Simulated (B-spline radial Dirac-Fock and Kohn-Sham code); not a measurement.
# Compton profile of Md⁶³⁺

System: Md⁶³⁺ in the configuration [Kr] 4d2.

These are calculated numbers from a radial B-spline solver; the model is the impulse approximation on configuration-average Dirac-Fock orbitals. pz is in atomic units of momentum; subshell profiles are per electron, for a selection of subshells; open shells are spread over both j values by their weights.

| pz | J total | J 1s1/2 | J 3p3/2 | J 3d3/2 | J 4d5/2 |
| --- | --- | --- | --- | --- | --- |
| 0 | 1.239 | 0.00635 | 0.0327 | 0.0210 | 0.0437 |
| 0.56 | 1.236 | 0.00635 | 0.0327 | 0.0210 | 0.0437 |
| 0.8 | 1.233 | 0.00635 | 0.0327 | 0.0210 | 0.0437 |
| 1.1 | 1.228 | 0.00635 | 0.0327 | 0.0210 | 0.0437 |
| 1.6 | 1.217 | 0.00635 | 0.0327 | 0.0210 | 0.0437 |
| 2.2 | 1.196 | 0.00635 | 0.0327 | 0.0210 | 0.0436 |
| 3.2 | 1.148 | 0.00634 | 0.0325 | 0.0210 | 0.0435 |
| 4.5 | 1.061 | 0.00633 | 0.0321 | 0.0210 | 0.0427 |
| 6.3 | 0.9119 | 0.00630 | 0.0306 | 0.0210 | 0.0390 |
| 8.9 | 0.7075 | 0.00625 | 0.0264 | 0.0206 | 0.0274 |
| 13 | 0.5037 | 0.00614 | 0.0167 | 0.0188 | 0.00900 |
| 18 | 0.3460 | 0.00595 | 0.00679 | 0.0145 | 0.00299 |
| 25 | 0.1954 | 0.00560 | 0.00194 | 0.00788 | 0.00261 |
| 36 | 0.08914 | 0.00493 | 0.00151 | 0.00228 | 0.000960 |
| 50 | 0.03950 | 0.00401 | 0.000927 | 0.000442 | 0.000177 |
| 71 | 0.01547 | 0.00275 | 0.000264 | 5.00e-05 | 1.68e-05 |

J(0) = 1.239. The 4p3/2 subshell gives the largest part, 19 %.

Mean momentum ⟨p⟩ by subshell (a.u.): 1s1/2 135, 2s1/2 47.9, 2p1/2 61.6, 2p3/2 46.2, 3s1/2 23.7, 3p1/2 28.1, 3p3/2 23.6, 3d3/2 28.1, 3d5/2 26.9, 4s1/2 14.3, 4p1/2 16.1, 4p3/2 14.4, 4d3/2 16.3, 4d5/2 15.9.
